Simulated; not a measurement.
Values are calculated unless marked as measured or tabulated.
All-electron atom: the einsteinium ion Es93+ in [He] 2s2 2p2 (the NIST ground configuration). Level of theory: Dirac Kohn-Sham, LB94 model potential, spin-unpolarised, spherical densities, finite nucleus; open shells fill j = l - 1/2 first; Fermi nuclear charge, rms radius 5.85 fm (estimated from 0.836 A^(1/3) + 0.57 fm) (a radial shooting solver on a logarithmic mesh with Libxc functionals).

Normalised radial functions P(r) = r R(r) (large component), r in bohr:

| r | 1s1/2 | 2p1/2 |
|---|---|---|
| 0.0006118 | 2.5020 | 0.1987 |
| 0.0006734 | 2.6609 | 0.2156 |
| 0.0007354 | 2.8135 | 0.2322 |
| 0.0008095 | 2.9878 | 0.2519 |
| 0.000891 | 3.1703 | 0.2733 |
| 0.000973 | 3.3446 | 0.2947 |
| 0.001071 | 3.5425 | 0.3201 |
| 0.00117 | 3.7307 | 0.3454 |
| 0.001287 | 3.9432 | 0.3756 |
| 0.001417 | 4.1627 | 0.4087 |
| 0.001547 | 4.3695 | 0.4419 |
| 0.001703 | 4.6004 | 0.4815 |
| 0.00186 | 4.8161 | 0.5214 |
| 0.002048 | 5.0546 | 0.5692 |
| 0.002254 | 5.2948 | 0.6219 |
| 0.002461 | 5.5151 | 0.6750 |
| 0.002709 | 5.7533 | 0.7387 |
| 0.002958 | 5.9678 | 0.8029 |
| 0.003256 | 6.1948 | 0.8800 |
| 0.003585 | 6.4114 | 0.9650 |
| 0.003914 | 6.5977 | 1.0505 |
| 0.004309 | 6.7838 | 1.1529 |
| 0.004705 | 6.9353 | 1.2557 |
| 0.005179 | 7.0753 | 1.3782 |
| 0.005701 | 7.1843 | 1.5124 |
| 0.006225 | 7.2528 | 1.6460 |
| 0.006853 | 7.2886 | 1.8039 |
| 0.007483 | 7.2820 | 1.9599 |
| 0.008237 | 7.2275 | 2.1425 |
| 0.009067 | 7.1202 | 2.3375 |
| 0.009901 | 6.9729 | 2.5266 |
| 0.0109 | 6.7574 | 2.7428 |
| 0.012 | 6.4843 | 2.9675 |
| 0.0131 | 6.1846 | 3.1784 |
| 0.01442 | 5.8070 | 3.4105 |
| 0.01575 | 5.4189 | 3.6212 |
| 0.01733 | 4.9569 | 3.8436 |
| 0.01908 | 4.4639 | 4.0518 |
| 0.02083 | 3.9945 | 4.2237 |
| 0.02293 | 3.4752 | 4.3829 |
| 0.02504 | 3.0038 | 4.4956 |
| 0.02757 | 2.5073 | 4.5742 |
| 0.03035 | 2.0415 | 4.5984 |
| 0.03314 | 1.6511 | 4.5667 |
| 0.03648 | 1.2728 | 4.4683 |
| 0.03983 | 0.9743 | 4.3174 |
| 0.04384 | 0.7032 | 4.0869 |
| 0.04826 | 0.4880 | 3.7919 |
| 0.0527 | 0.3361 | 3.4720 |
| 0.05801 | 0.2138 | 3.0808 |
| 0.06335 | 0.1349 | 2.6966 |
| 0.06973 | 0.0773 | 2.2668 |
| 0.07676 | 0.0416 | 1.8443 |
| 0.08382 | 0.0222 | 1.4791 |
| 0.09226 | 0.0104 | 1.1196 |
| 0.1007 | 0.0048 | 0.8349 |
| 0.1109 | 0.0019 | 0.5792 |
| 0.1221 | 0.0007 | 0.3813 |
| 0.1333 | 0.0002 | 0.2471 |
| 0.1467 | 0.0001 | 0.1448 |
| 0.1602 | 0.0000 | 0.0835 |
| 0.1764 | 0.0000 | 0.0426 |

1s1/2: eigenvalue -151611 eV, 0 radial nodes, <r> = 0.0122 bohr, 90 % of the charge inside 0.0227 bohr. 2p1/2: eigenvalue -37557 eV, 0 radial nodes, <r> = 0.0389 bohr, 90 % of the charge inside 0.0664 bohr.

Cost: the run behind this needed 0.05 s of wall time on one thread (processor not recorded).
